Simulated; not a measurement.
Reactions of CH7ClOSi2, SMILES `OC([SiH3])[SiH2]Cl`.

Program: an electronic-structure code. Geometries: PBE0-D4/def2-TZVP. ΔE: electronic, gas phase. CCSD(T)/CBS is the MP2 limit (def2-TZVPP, def2-QZVPP) plus CCSD(T) − MP2 in def2-TZVPP, frozen cores. This one scheme is used for every species. Functionals use def2-TZVPP. One conformer a species, not always the lowest.

```
                                                                             reaction  PBE-D4 (kJ/mol)  CCSD(T)/CBS(def2) (kJ/mol)
                                           `OC([SiH3])[SiH2]Cl` → `C[SiH2][SiH](O)Cl`             -210                        -215
                           `OC([SiH3])[SiH2]Cl` + CH₃SH → `CSC(O)[SiH3]` + `[SiH3]Cl`               33                          33
      `OC([SiH3])[SiH2]Cl` + `BN(C)[SiH2]Cl` → `CN([SiH2]Cl)[SiH2]Cl` + `BC(O)[SiH3]`               52                          55
                                     `OC([SiH3])[SiH2]Cl` → `OC([SiH3])Cl` + `[SiH2]`              368                         373
        `OC([SiH3])[SiH2]Cl` + `O=C=N[SiH2]O` → `O=C=N[SiH2]Cl` + `O[SiH2]C(O)[SiH3]`               14                          13
                                            `OC([SiH3])[SiH2]Cl` → `O[SiH2][SiH2]CCl`              -23                         -23
                              `OC([SiH3])[SiH2]Cl` + NH₃ → `NC([SiH3])[SiH2]Cl` + H₂O              -18                         -22
`OC([SiH3])[SiH2]Cl` + `C[SiH2][SiH](O)O` → `O[SiH2]C(O)[SiH3]` + `C[SiH2][SiH](O)Cl`                0                          -1
                                      `OC([SiH3])[SiH2]Cl` + H₂ → `OC[SiH2]Cl` + SiH₄              -24                         -27
                        `OC([SiH3])[SiH2]Cl` + `N=C=O` → `O=C=N[SiH3]` + `OC[SiH2]Cl`              -81                         -93
```

Largest T1 diagnostic: 0.018, for `N=C=O`.

Wall times of runs on species here (2 to 13 atoms): PBE-D4/def2-TZVPP single point (23 runs), 0.1 to 3.9 s each on 2 to 4 threads, plus one NVIDIA H100 GPU for 2 of the runs; PBE0-D4/def2-TZVP vibrational analysis (18 runs), 0.15 s to 3.6 min each on 2 to 4 threads. They ran on various AMD EPYC, Arm Neoverse and Intel Xeon processors (where recorded). Some hosts and some GPUs were shared, so the times are rough. The program was a development build.
